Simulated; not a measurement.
System: CH3BrGe, charge 0, singlet. This is a germylene with a lone pair on Ge, and its ground state is the singlet. CH3BrGe (SMILES [CH3][Ge][Br]).
B3LYP-D3(BJ)/def2-TZVP minimum from the program:
```xyz
6

Ge     0.1054     0.5985     0.9157
Br    -0.2048    -1.1101    -0.7187
C      0.4036     2.0983    -0.3766
H      0.5777     3.0377     0.1508
H     -0.4672     2.2021    -1.0287
H      1.2634     1.8722    -1.0122
```

Total energies in cc-pVTZ, 18 correlated electrons, 29 frozen orbitals. Radicals and triplets start from unrestricted determinants; spin-orbit coupling is neglected. Cores are frozen in correlated methods (noble-gas shells, and filled d and f shells in the p block). No relativity. Spin-orbit terms, left out, reach several kcal/mol for Br and I, and more for heavier atoms. The restricted determinant of CH3BrGe ([CH3][Ge][Br], singlet) is unstable towards broken spin symmetry in at least one set run.

```tsv
method	program	energy (Eh)	minus CCSDT(Q) (mEh)
HF	unnamed code	-4687.53206	490.73
MP2	unnamed code	-4687.96264	60.15
CCSD	unnamed code	-4688.00114	21.65
CCSD(T)	unnamed code	-4688.02071	2.08
CCSDT(Q)	unnamed code	-4688.02279	0.00
```

Rough core times of the program's runs on a shared machine: CCSD(T) 20 s, CCSDT(Q) 80 min.
